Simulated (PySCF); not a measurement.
# How methods differ on the ionisation energy of Po

Po [Xe] 4f14 5d10 6s2 6p4 [6p1/2^2 6p3/2^2, M_J = 2] → Po⁺ [Xe] 4f14 5d10 6s2 6p3 [6p1/2^2 6p3/2^1, M_J = 3/2], as a difference of total energies. All numbers are calculated (PySCF 2.14, the two-component X2C-1e Hamiltonian, in x2c-TZVPPall-2c (11s11p9d3f, 110 functions)). Correlated levels: [Kr] 4d10 4f14 frozen; the 24 highest virtual spinors dropped. "Screened" scales the spin-orbit matrix elements by Boettger's factors to mimic the two-electron term; Breit and QED terms are absent.

```json
{"method": "GHF (spin-free)", "ionisation energy (eV)": "7.165", "error (eV)": "-1.253"}
{"method": "GMP2 (spin-free)", "ionisation energy (eV)": "8.007", "error (eV)": "-0.411"}
{"method": "GHF (screened spin-orbit)", "ionisation energy (eV)": "7.562", "error (eV)": "-0.856"}
{"method": "GMP2 (screened spin-orbit)", "ionisation energy (eV)": "8.252", "error (eV)": "-0.166"}
```

Reference: 8.418 eV (measured; NIST Atomic Spectra Database, ionization energies).

The spin-free rows relax to the high-spin LS determinant and lack the spin-orbit shift.

Errors of the correlated levels include the incompleteness of this basis and the frozen core.

The labels give the starting determinants; with spin-orbit coupling the two ends relaxed to ⟨J²⟩ = 6.03, ⟨L²⟩ = 2.99, ⟨S²⟩ = 1.88 and ⟨J²⟩ = 3.77, ⟨L²⟩ = 1.12, ⟨S²⟩ = 2.92.
